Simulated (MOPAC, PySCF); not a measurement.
C$_{2}$H$_{7}$B, SMILES `CBC`, neutral singlet in the gas phase. 

Cartesian coordinates (Å):
SMILES: CBC
```xyz
10

C     -1.3827     0.1043    -0.0263
B      0.0603     0.0249     0.5651
C      1.3465    -0.1181    -0.3088
H     -2.0474     0.7950     0.5144
H     -1.8267    -0.8993     0.1392
H     -1.4381     0.3003    -1.1071
H      0.1893     0.0764     1.7678
H      1.8128     0.8890    -0.3195
H      2.1122    -0.7737     0.1333
H      1.1739    -0.3989    -1.3581
```
Charge 0, spin multiplicity 1.

All levels are single points at this geometry (PBE-D3(BJ)/def2-TZVP); Pople sets use spherical d functions. Orbital energies aren't observables, and empty levels follow the basis.

```tsv
level	HOMO (eV)	LUMO (eV)	gap (eV)	dipole (D)	vertical IE, Delta-SCF (eV)
PBE-D3(BJ)/def2-TZVP in PySCF	-7.24	-1.63	5.61	0.46	10.68
B3LYP/3-21G in PySCF	-8.27	-0.50	7.77	0.44	–
B3LYP/6-311+G** in PySCF	-8.49	-0.86	7.62	0.38	–
BP86/6-31G* in PySCF	-7.11	-1.34	5.77	0.49	–
M06-2X/6-31G* in PySCF	-9.82	0.71	10.53	0.38	–
HF/6-31G* in PySCF	-12.08	3.66	15.74	0.32	10.79
HF/STO-3G in PySCF	-11.01	7.31	18.32	0.21	–
AM1 in MOPAC	-10.90	1.73	12.63	0.33	–
PM6 in MOPAC	-10.53	0.74	11.27	0.23	–
```
